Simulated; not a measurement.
## Energy profile

The step: CH₆Si ([CH3][SiH3]) + CH₅N ([CH3][NH2]) → CH₇NSi ([CH3][NH][SiH3]) + CH₄; bonds formed: Si1–N7, C2–H6; bonds broken: Si1–C2, H6–N7 (atoms numbered as in the saddle structure below).

| atom | x (Å) | y (Å) | z (Å) |
| --- | --- | --- | --- |
| Si1 | -1.2231 | -0.4289 | -0.0504 |
| C2 | 0.6982 | -1.5386 | 0.8215 |
| H3 | -2.2764 | 0.4391 | -0.7214 |
| H4 | -1.5405 | -1.7589 | -0.6231 |
| H5 | -1.4905 | -0.1319 | 1.3775 |
| H6 | 0.7425 | -0.3750 | -0.2260 |
| N7 | 0.2120 | 0.4728 | -0.8317 |
| C8 | 0.4492 | 1.8382 | -0.3687 |
| H9 | -0.0050 | -2.1973 | 1.3390 |
| H10 | 1.3145 | -1.0745 | 1.6028 |
| H11 | 1.3486 | -2.1989 | 0.2312 |
| H12 | 0.2311 | 0.3995 | -1.8445 |
| H13 | 1.3409 | 2.2576 | -0.8361 |
| H14 | 0.6047 | 1.8138 | 0.7118 |
| H15 | -0.4061 | 2.4830 | -0.5817 |

Electronic energies by CCSD(T) at an estimated basis limit (MP2 extrapolated from triple and quadruple zeta, plus CCSD(T) − MP2 in triple zeta), on PBE0-D4/def2-TZVP structures; C2H11NSi, singlet; no counterpoise correction. Program: an electronic-structure code. Basis: def2-TZVPP and def2-QZVPP. Cores are frozen in the correlated methods. Extrapolation: Hartree–Fock as exp(−7.88 √X), correlation as X^−2.97.

(1) Give the profile in eV, counted from the separated reactants. (Judge from chemistry; the value comes from the calculation.)

The T1 diagnostic stays at or below 0.011.

## Answers

(1) The calculation gives:
```tsv
point	eV
separated: CH6Si (linked as [CH3][SiH3]; Si1, C2, H3, H4, H5, H9, H10, H11; singlet) + CH5N (linked as [CH3][NH2]; H6, N7, C8, H12, H13, H14, H15; singlet)	0.000
start structure	-0.126
saddle	2.071
end structure	-0.586
separated: CH7NSi (linked as [CH3][NH][SiH3]; Si1, H3, H4, H5, N7, C8, H12, H13, H14, H15; singlet) + CH4 (C2, H6, H9, H10, H11; singlet)	-0.533
```

For scale, one of the runs: CCSD(T)/def2-TZVPP, 289 basis functions, launched by `dft run in.yaml --threads 8 --pin off --events-out ev --progress --plain --max-ram 19148MiB`. The run took 99 s on 8 CPU threads of an Arm Neoverse V2 (shared host), with 9 GiB of host memory at its peak.
